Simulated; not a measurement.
Reactions of H6NOSbSi, SMILES `N[SiH2][SbH][OH]`.

Program: an electronic-structure code. Geometries: PBE0-D4/def2-TZVP. ΔE: electronic, gas phase. CCSD(T)/CBS adds triple-zeta CCSD(T) − MP2 to the extrapolated MP2 energy (def2 sets, frozen cores). This one scheme is used for every species, atoms too. DFT in def2-TZVPP. No spin–orbit coupling; open shells (•) take unrestricted orbitals. Spin–orbit coupling would lower the free atoms: a little for O, Si. def2 core potentials past Kr. Bonds to Br, Sb, Sn, Te are less sure, by a few kJ/mol each and by 10 to 20 or more in all where they break to atoms, as the def2 sets lack core-valence functions. Scalar relativity is left out up to krypton. Each species was taken in one conformer, which may not be the lowest.

```tsv
reaction	B2PLYP (eV)	CCSD(T)/CBS(def2) (eV)
`N[SiH2][SbH][OH]` + `OCBCl` → `[OH][SbH][OH]` + `N[SiH2]CBCl`	-1.28	-1.30
`N[SiH2][SbH][OH]` + H₂ → `N[SiH2][SbH2]` + H₂O	-0.32	-0.33
`N[SiH2][SbH][OH]` → 6 H• + N• + O• + Sb• + Si•	30.92	31.56
`N[SiH2][SbH][OH]` + NH₃ → `[NH2][SbH][OH]` + `N[SiH3]`	0.18	0.24
`N[SiH2][SbH][OH]` + H₂ → `[OH][SbH][SiH3]` + NH₃	0.17	0.21
`N[SiH2][SbH][OH]` + H₂O → `[OH][SbH][OH]` + `N[SiH3]`	-0.11	0.00
`N[SiH2][SbH][OH]` + H₂Te → `N[SiH2][TeH]` + `[OH][SbH2]`	-0.43	-0.42
`N[SiH2][SbH][OH]` + HBr → `[OH][SbH][Br]` + `N[SiH3]`	-0.84	-0.77
`N[SiH2][SbH][OH]` + `[OH][SnH3]` → `N[SiH2][O][SnH3]` + `[OH][SbH2]`	-1.12	-1.09
`N[SiH2][SbH][OH]` + H₂ → `[OH][SbH2]` + `N[SiH3]`	0.00	0.11
```

Largest T1 diagnostic: 0.015, for `[OH][SbH][OH]`.

Wall times of runs on species here (2 to 12 atoms): PBE0-D4/def2-TZVPP single point (18 runs), 0.05 to 3.7 s each; PBE0-D4/def2-TZVP relaxation (18 runs), 0.15 s to 2.5 min each; PBE0-D4/def2-TZVP vibrational analysis (15 runs), 0.15 s to 2.5 min each; CCSD(T)/def2-TZVPP single point (18 runs), 0.1 s to 2.7 min each. They ran on 2 to 4 threads of various AMD EPYC, Arm Neoverse and Intel Xeon processors (where recorded). Some hosts were shared, and the program was a development build.
